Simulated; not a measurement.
Co(trop)3 (C₂₁H₁₅CoO₆), relaxed as a triplet with UKS r2SCAN-D4/def2-SVP, starting from the r2SCAN-D4/def2-SVP geometry of the neutral singlet. Force threshold 0.03 eV/Å.

Single mean-field runs in def2-SVP are fitted with def2-universal-jkfit. At r2SCAN-D4/def2-SVP a singlet of charge 0 lies 0.86 eV below the triplet, each at its own geometry.

Start:

```csv
atom,x (Å),y (Å),z (Å)
Co1,0.0036,0.0031,0.0039
O2,0.3958,1.7837,0.4549
C3,0.1406,2.6030,-0.5021
C4,0.3850,3.9808,-0.3061
C5,0.1997,5.0588,-1.1680
C6,-0.2850,5.0854,-2.4802
C7,-0.7055,3.9920,-3.2453
C8,-0.7518,2.6389,-2.9194
C9,-0.3913,1.9749,-1.7255
O10,-0.5272,0.6984,-1.6582
H11,0.7823,4.1973,0.6910
H12,0.4768,6.0325,-0.7482
H13,-0.3411,6.0672,-2.9600
H14,-1.0520,4.2305,-4.2574
H15,-1.1220,1.9500,-3.6857
O16,0.4867,-0.6223,1.7079
C17,-0.5017,-0.6292,2.5297
C18,-0.2884,-1.0783,3.8522
C19,-1.1754,-1.1832,4.9206
C20,-2.5381,-0.8733,4.9894
C21,-3.3401,-0.3681,3.9602
C22,-3.0104,-0.0505,2.6451
C23,-1.7756,-0.1465,1.9652
O24,-1.7154,0.2098,0.7316
H25,0.7483,-1.3835,4.0282
H26,-0.7328,-1.5693,5.8459
H27,-3.0295,-1.0441,5.9520
H28,-4.3895,-0.1927,4.2234
H29,-3.8106,0.3372,2.0061
O30,1.7266,-0.2895,-0.6845
C31,1.8687,-1.4695,-1.1740
C32,3.1140,-1.8318,-1.7347
C33,3.5240,-3.0280,-2.3180
C34,2.8160,-4.2183,-2.5167
C35,1.4888,-4.4789,-2.1589
C36,0.5543,-3.6567,-1.5344
C37,0.6701,-2.3233,-1.0816
O38,-0.3471,-1.7631,-0.5303
H39,3.8471,-1.0200,-1.6848
H40,4.5605,-3.0312,-2.6740
H41,3.3589,-5.0334,-3.0048
H42,1.1227,-5.4823,-2.4047
H43,-0.4400,-4.0763,-1.3494
```

```tsv
step	energy (eV)	largest force component (eV/Å)	SCF passes
1	-71883.6370	1.463	80
2	-71883.8968	0.841	47
3	-71884.0003	0.178	56
4	-71884.0035	0.094	53
5	-71884.0054	0.026	55
```

Force components are those of the run's own axes.

End:

```
atom    x (Å)    y (Å)    z (Å)
 Co1   0.0415   0.0155  -0.0731
  O2   0.3938   1.8088   0.3580
  C3   0.1172   2.6514  -0.5739
  C4   0.3695   4.0219  -0.3399
  C5   0.1898   5.1214  -1.1747
  C6  -0.2986   5.1830  -2.4849
  C7  -0.7350   4.1147  -3.2751
  C8  -0.8001   2.7556  -2.9779
  C9  -0.4440   2.0556  -1.8021
 O10  -0.6006   0.7843  -1.7531
 H11   0.7780   4.2113   0.6583
 H12   0.4777   6.0826  -0.7338
 H13  -0.3450   6.1769  -2.9403
 H14  -1.0793   4.3818  -4.2811
 H15  -1.1850   2.0895  -3.7576
 O16   0.4635  -0.5771   1.7944
 C17  -0.5186  -0.6152   2.6008
 C18  -0.3149  -1.0484   3.9343
 C19  -1.2056  -1.1660   4.9982
 C20  -2.5739  -0.8845   5.0628
 C21  -3.3801  -0.4085   4.0239
 C22  -3.0561  -0.1058   2.7039
 C23  -1.8212  -0.1821   2.0134
 O24  -1.7662   0.1395   0.7848
 H25   0.7268  -1.3263   4.1269
 H26  -0.7573  -1.5349   5.9284
 H27  -3.0647  -1.0544   6.0260
 H28  -4.4338  -0.2491   4.2819
 H29  -3.8695   0.2513   2.0632
 O30   1.8550  -0.3554  -0.7049
 C31   1.9708  -1.5330  -1.1978
 C32   3.2050  -1.9337  -1.7596
 C33   3.5830  -3.1410  -2.3423
 C34   2.8426  -4.3120  -2.5341
 C35   1.5094  -4.5382  -2.1732
 C36   0.5960  -3.6891  -1.5545
 C37   0.7468  -2.3538  -1.1177
 O38  -0.2671  -1.7624  -0.5912
 H39   3.9604  -1.1421  -1.7106
 H40   4.6179  -3.1729  -2.7025
 H41   3.3631  -5.1438  -3.0185
 H42   1.1189  -5.5337  -2.4132
 H43  -0.4099  -4.0817  -1.3718
```

By distances, no bond broke or formed. The bond that changes most is Co1–O24, from 1.88 to 2.00 Å (atoms count from 1).

No frequencies were taken in this run, so the end may be a saddle point.

It took 50 s on 4 threads of AMD EPYC 7R13 on a shared host and a share (37 GiB) of an NVIDIA H100 80GB HBM3.
